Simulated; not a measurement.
**Ligand exchange: Cd(CH3)F + BH2(NH2) → Cd(CH3)(NH2) + BH2F**

Species: Cd(CH3)F, singlet; BH2(NH2), singlet; Cd(CH3)(NH2), singlet; BH2F `BF`, singlet. The partners trade F for NH2: Cd–F and B–NH2 bonds give way to Cd–NH2 and B–F.

Shapes, held fixed at every level: PBE0-D4/def2-TZVP. Programs: an electronic-structure code. Electronic energies: no zero-point or thermal term.

Estimate ΔE of this reaction.

The highest level, CCSD(T)/def2-TZVPP, gives ΔE = +59.3 kJ/mol; the levels span +59.3 to +77.8. The column of differences is taken from that level and isn't an error. No measured value is set beside it here. For atoms past krypton def2 sets carry core potentials with scalar relativity. Outer-core shells of Cd are correlated, in sets that cover them unevenly. Core time is wall time times threads, on shared x86 and Arm servers, and rough.

```csv
level,kind,ΔE (kJ/mol),less CCSD(T)/def2-TZVPP,core time (sum over the molecules)
HF/def2-SVP,Hartree–Fock,+77.8,+18.5,–
B3LYP-D4/def2-TZVPP,global hybrid,+73.7,+14.4,14 s
BHLYP-D4/def2-TZVPP,global hybrid,+71.6,+12.3,11 s
r2SCAN0-D4/def2-TZVPP,global hybrid,+72.4,+13.1,18 s
wB97X-V/def2-TZVPP,range-separated hybrid,+72.2,+12.9,31 s
MP2/def2-SVP,perturbation theory,+62.0,+2.7,–
CCSD(T)/def2-SVP,coupled cluster or CI,+66.4,+7.1,20 s
CCSD(T)/def2-TZVPP,coupled cluster or CI,+59.3,0.0,5.4 min
```

Timing: 27 timed runs behind this (inputs of 4 to 8 atoms) took 0.2 to 86 s of wall time each (median 1.8 s), on 2 to 4 threads (processor not recorded). For example: BHLYP-D4/def2-TZVPP single point (4 runs), 0.35 to 2.2 s each; CCSD(T)/def2-TZVPP single point (4 runs), 0.8 to 86 s each. The times give a sense of scale, and aren't a controlled comparison. The program was a development build.
